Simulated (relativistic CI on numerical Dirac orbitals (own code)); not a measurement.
Electric-dipole lines of Ra²⁺

Calculated at this level of theory: Dirac-Coulomb-Breit CI, KLI orbitals optimised for each configuration, QED by a radiative potential, valence Slater integrals scaled by 0.85, P86 correlation energy added to each configuration (own radial code, finite nucleus).

Configurations in the expansion (outside the closed core [Xe] 4f14 5d10): 6s²6p⁶, 6s²6p⁵6d, 6s²6p⁵6f, 6s²6p⁵7s, 6s²6p⁵7p, 6s²6p⁵5f, 6s6p⁶6d, 6s²6p⁵8s, 6s²6p⁵7d, 6s²6p⁵8p, 6s²6p⁵8d, 6s²6p⁵5g, 6s²6p⁵7f. Double excitations out of closed p, d and f shells are left out; levels of such configurations are missing from the list, as are those of other unlisted configurations, and high levels can miss mixing partners.

```csv
λ vac (nm),Lower,Upper,A (s⁻¹),log gf,S velocity/length
40.402,6s²6p⁶ ¹S0 [1],6s²6p⁵7d ³D°1 [93],1.49e+10,0.04,0.53
48.985,6s²6p⁶ ¹S0 [1],6s²6p⁵7d ¹P°1 [44],2.79e+10,0.48,0.55
54.092,6s²6p⁶ ¹S0 [1],6s²6p⁵6d ¹P°1 [31],1.25e+10,0.21,0.66
68.002,6s²6p⁶ ¹S0 [1],6s²6p⁵6d ³D°1 [11],1.52e+10,0.50,0.57
127.24,6s²6p⁵6d ³F°4 [5],6s²6p⁵6f ³G5 [52],5.55e+08,0.17,0.96
251.91,6s²6p⁵7p ³D2 [13],6s²6p⁵7d ³F°3 [36],6.05e+08,0.61,0.85
268.75,6s²6p⁵7s ³P°2 [4],6s²6p⁵7p ³D3 [16],3.79e+08,0.46,0.82
295.57,6s²6p⁵7p ³D3 [16],6s²6p⁵7d ³F°4 [37],6.01e+08,0.85,0.85
297.07,6s²6p⁵6d ³F°4 [5],6s²6p⁵7p ³D3 [16],2.53e+08,0.37,0.61
302.10,6s²6p⁵7p ³P2 [19],6s²6p⁵7d ³D°3 [40],4.43e+08,0.63,0.88
333.25,6s²6p⁵7s ³P°2 [4],6s²6p⁵7p ³S1 [12],3.23e+08,0.21,0.75
586.88,6s²6p⁵6f ³D3 [51],6s²6p⁵5g ³F°4 [75],1.76e+08,0.91,0.69
594.31,6s²6p⁵6f ³G4 [50],6s²6p⁵5g ¹H°5 [74],2.11e+08,1.09,0.70
599.06,6s²6p⁵6f ³G5 [52],6s²6p⁵5g ³H°6 [73],2.31e+08,1.21,0.70
609.05,6s²6p⁵6f ¹F3 [54],6s²6p⁵5g ¹G°4 [78],1.80e+08,0.96,0.69
646.04,6s²6p⁵6f ³F4 [55],6s²6p⁵5g ³G°5 [77],1.64e+08,1.05,0.68
649.41,6s²6p⁵8p ³D3 [45],6s²6p⁵8d ³F°4 [67],1.36e+08,0.89,0.81
894.19,6s²6p⁵7d ³D°3 [40],6s²6p⁵6f ³F4 [55],5.19e+07,0.75,0.82
894.59,6s²6p⁵7d ³F°3 [36],6s²6p⁵6f ³G4 [50],5.09e+07,0.74,0.89
901.11,6s²6p⁵7d ³F°4 [37],6s²6p⁵6f ³G5 [52],5.68e+07,0.88,0.90
```

Terms are leading LS components. Brackets give the number of a level in order of energy, since labels repeat. The list gives strong lines, with weight on those to low levels, among the lowest 93 of 117 levels, so that lines to higher ones, which can be the strongest, are missing, and without lines across small gaps between configurations, and without 30 lines that miss the measured interval by over 3.5 %, start from a term whose rates miss tabulated ones by over 60 %, have gauges far apart or, lacking measured levels, span too small a gap for the errors found; lines with a level outside our table were not tested and can miss by more. Levels whose partners in the same complex of configurations lie outside the list can be far off, and so can their lines. Rates are taken at the computed energies, electric ones in the length gauge. A velocity-to-length ratio far from 1 marks an uncertain rate.

For a near-neutral ion this model can misplace configurations by up to about 10,000 cm⁻¹ (more where the count of f electrons changes) and terms by 10 to 25 % of their spread. Rates follow the energies as ν³ (E1, M1) or ν⁵ (E2), so they and the lifetimes can be off by large factors. The fine structure of a lone outer electron comes out too small, for d and f at times inverted, and misplaced configurations move strength between like terms.

LS names give the leading component of a level, which can be under half, so a name can repeat, a term be missing and a line seem to break the LS rules.

Time and hardware: the calculation behind this needed 2.9 s on one thread of Arm Neoverse N1. The host was shared with other jobs, which can slow a run.
